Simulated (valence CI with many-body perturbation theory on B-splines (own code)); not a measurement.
## E1 transitions of Hs V

Computed by valence CI with perturbative core correlation (CI+MBPT): four valence electrons over a frozen Dirac-Fock core [Rn] 5f14, a basis of 7 s, 7 p, 8 d, 6 f, 4 g, 1 h functions for each j, with the one-electron correlation potential Σ1 (screened to all orders), the two-electron term Σ2, the three-electron term Σ3, Breit, model QED; selected single and double excitations, second order for the rest (own B-spline code, finite nucleus).

No measured levels were compared; by estimate terms of the open shell hold to 2 to 4 % of their energy, and close levels can change places; different configurations can be misplaced against each other by 1,000 to 8,000 cm⁻¹. Among the levels kept, up to 330 cm⁻¹ of a level comes from second order outside the variational space, and about a tenth of that is noise between levels of different J, which matters for small intervals.

Lines 101 to 150 of 573 in falling wavelength, among levels below 195600 cm⁻¹, chosen from the strongest by gf and those to the six lowest levels. Wavelengths and rates use the calculated energies, so an error of 2000 cm⁻¹ moves a line at 988.0 Å by 2 % and its rate by three times that or more. Electric multipoles are in the length gauge, E1 and E2 with the static RPA response of the core. Weak lines are less certain than strong ones. Lines between different terms over intervals too small for the method are left out, as are lines whose strength nearly cancels. Where a level lies close to another of its J and parity, the split of strength between their lines is uncertain. The highest levels of a list are the least certain.

Levels are named by their leading jj configuration (3d3/2^4 stands for four electrons in 3d with j = 3/2), which in mixed levels can hold well under half, so a name can repeat and another be missing. Letters in brackets count levels of one name in rising energy.

```csv
λ vac (Å),Upper,Lower,A (s⁻¹),log gf,Branch %
988.0,(6d5/2^2 7s 7p1/2) J=4 [a],(6d3/2 6d5/2^2 7s) J=4 [b],1.78e+08,-0.63,7.3
987.6,(6d3/2 6d5/2^2 7p3/2) J=5 [d],(6d5/2^3 7s) J=5,3.05e+08,-0.31,5.1
985.2,(6d3/2^2 6d5/2 7p3/2) J=5 [b],(6d3/2 6d5/2^2 7s) J=5 [a],2.09e+08,-0.48,2.7
984.6,(6d3/2^3 7p1/2) J=1,(6d3/2^4) J=0,1.14e+09,-0.30,64.7
984.0,(6d3/2 6d5/2^2 7p3/2) J=5 [d],(6d3/2 6d5/2^2 7s) J=4 [d],2.44e+08,-0.41,4.1
983.8,(6d3/2 6d5/2 7s 7p1/2) J=3 [a],(6d3/2^2 6d5/2^2) J=4 [b],2.08e+08,-0.67,13.4
976.5,(6d3/2^2 6d5/2 7p1/2) J=3 [b],(6d3/2^3 6d5/2) J=2,6.86e+08,-0.16,39.4
976.3,(6d3/2 6d5/2^2 7p3/2) J=2 [c],(6d3/2 6d5/2^2 7s) J=1 [c],3.28e+08,-0.63,8.3
976.1,(6d3/2^2 6d5/2 7p1/2) J=1 [a],(6d3/2^3 6d5/2) J=1,3.82e+08,-0.79,34.5
974.1,(6d3/2^2 6d5/2 7p3/2) J=5 [a],(6d3/2 6d5/2^3) J=6,2.78e+08,-0.36,8.3
974.0,(6d3/2^2 6d5/2 7p1/2) J=4 [b],(6d3/2^3 6d5/2) J=3,2.56e+08,-0.48,10.9
971.6,(6d3/2 6d5/2^2 7p3/2) J=5 [a],(6d3/2 6d5/2^2 7s) J=6,3.11e+08,-0.32,9.5
969.3,(6d3/2^2 6d5/2 7p1/2) J=0,(6d3/2^3 6d5/2) J=1,4.38e+08,-1.21,44.4
966.1,(6d3/2^2 6d5/2 7p1/2) J=4 [b],(6d3/2^3 6d5/2) J=4,1.36e+09,0.23,58.0
965.9,(6d3/2 6d5/2 7s 7p1/2) J=3 [a],(6d3/2^2 6d5/2 7s) J=2 [a],2.54e+08,-0.60,16.4
965.5,(6d3/2 6d5/2^2 7p1/2) J=6,(6d3/2^2 6d5/2^2) J=6,7.95e+08,0.16,48.3
964.1,(6d3/2 6d5/2 7s 7p1/2) J=4 [c],(6d3/2 6d5/2^3) J=3 [a],1.87e+08,-0.63,6.7
958.7,(6d3/2 6d5/2^2 7p1/2) J=5 [a],(6d3/2^2 6d5/2^2) J=4 [a],2.07e+08,-0.50,13.8
957.0,(6d5/2^3 7p1/2) J=5,(6d3/2 6d5/2^3) J=6,3.37e+08,-0.29,8.6
956.6,(6d3/2 6d5/2^2 7p3/2) J=4 [f],(6d3/2 6d5/2^2 7s) J=4 [d],3.11e+08,-0.42,4.7
956.0,(6d3/2^2 6d5/2 7p3/2) J=6,(6d3/2 6d5/2^3) J=5,2.18e+08,-0.41,5.1
955.6,(6d5/2^3 7p1/2) J=4,(6d3/2 6d5/2^3) J=4 [a],2.33e+08,-0.54,9.3
954.8,(6d3/2 6d5/2^2 7p3/2) J=4 [b],(6d3/2 6d5/2^2 7s) J=3 [a],3.32e+08,-0.39,5.8
953.9,(6d3/2 6d5/2^2 7p3/2) J=5 [e],(6d3/2 6d5/2^2 7s) J=4 [d],4.10e+08,-0.21,9.4
952.4,(6d3/2^2 6d5/2 7p1/2) J=1 [b],(6d3/2^3 6d5/2) J=2,6.63e+08,-0.57,26.0
950.0,(6d5/2^2 7s 7p1/2) J=4 [b],(6d3/2 6d5/2^2 7s) J=5 [b],4.27e+08,-0.28,16.8
949.5,(6d3/2 6d5/2 7s 7p1/2) J=3 [b],(6d3/2^2 6d5/2 7s) J=2 [b],3.23e+08,-0.52,11.9
948.2,(6d3/2 6d5/2^2 7p3/2) J=2 [a],(6d3/2 6d5/2^2 7s) J=3 [a],3.81e+08,-0.59,7.7
947.7,(6d3/2 6d5/2^2 7p1/2) J=2 [c],(6d3/2^2 6d5/2^2) J=2 [c],4.53e+08,-0.52,22.3
947.3,(6d3/2 6d5/2^2 7p3/2) J=5 [b],(6d3/2 6d5/2^2 7s) J=6,2.84e+08,-0.38,8.2
947.3,(6d3/2^2 7s 7p1/2) J=3,(6d3/2^3 6d5/2) J=3,1.64e+08,-0.81,20.4
947.1,(6d3/2^2 6d5/2 7p3/2) J=2 [d],(6d3/2^2 6d5/2 7s) J=1 [b],8.71e+08,-0.23,14.8
946.5,(6d3/2 6d5/2^2 7p1/2) J=5 [b],(6d3/2^2 6d5/2^2) J=6,3.86e+08,-0.24,16.6
946.0,(6d3/2 6d5/2^2 7p1/2) J=3 [c],(6d3/2^2 6d5/2^2) J=3 [b],4.66e+08,-0.36,19.7
944.5,(6d3/2 6d5/2 7s 7p1/2) J=4 [b],(6d3/2^2 6d5/2^2) J=3 [b],2.05e+08,-0.61,13.8
944.4,(6d3/2^2 6d5/2 7p1/2) J=2 [c],(6d3/2^3 7s) J=1,2.78e+07,-1.73,1.4
942.0,(6d3/2 6d5/2 7s 7p1/2) J=2 [b],(6d3/2^2 6d5/2 7s) J=1 [a],3.23e+08,-0.67,15.6
941.8,(6d3/2 6d5/2^2 7p1/2) J=3 [c],(6d3/2^2 6d5/2^2) J=2 [b],2.72e+08,-0.60,11.5
941.6,(6d3/2^2 6d5/2 7p3/2) J=1 [d],(6d3/2^2 6d5/2 7s) J=1 [b],9.94e+08,-0.40,36.7
940.2,(6d3/2 6d5/2^2 7p1/2) J=4 [b],(6d3/2^2 6d5/2^2) J=4 [a],1.15e+09,0.14,46.5
939.9,(6d3/2^2 7s 7p1/2) J=3,(6d3/2^3 6d5/2) J=4,2.16e+07,-1.70,2.7
939.8,(6d3/2 6d5/2^2 7p3/2) J=5 [c],(6d3/2 6d5/2^2 7s) J=4 [c],5.59e+08,-0.09,9.1
939.4,(6d3/2 6d5/2^2 7p1/2) J=6,(6d3/2^2 6d5/2^2) J=5,1.52e+08,-0.58,9.2
937.8,(6d3/2^2 6d5/2 7p1/2) J=2 [b],(6d3/2^3 6d5/2) J=1,6.87e+08,-0.34,38.9
937.1,(6d3/2 6d5/2^2 7p3/2) J=4 [c],(6d3/2 6d5/2^2 7s) J=4 [c],4.74e+08,-0.25,11.9
936.4,(6d3/2 6d5/2^2 7p3/2) J=4 [d],(6d3/2 6d5/2^2 7s) J=3 [c],3.07e+08,-0.44,10.9
936.0,(6d5/2^2 7s 7p1/2) J=2,(6d3/2 6d5/2^2 7s) J=1 [b],7.24e+08,-0.32,20.9
935.7,(6d3/2 6d5/2^2 7p3/2) J=6 [b],(6d3/2 6d5/2^2 7s) J=5 [b],1.16e+09,0.30,20.7
934.9,(6d3/2 6d5/2^2 7p3/2) J=3 [b],(6d3/2 6d5/2^2 7s) J=4 [c],3.60e+08,-0.48,7.7
934.7,(6d3/2 7s^2 7p1/2) J=1,(6d3/2^2 6d5/2 7s) J=2 [c],5.69e+08,-0.65,12.7
```

Time and hardware: the calculation behind this took 12 min on one thread of Arm Neoverse N1. The host was shared, so the time is rough.
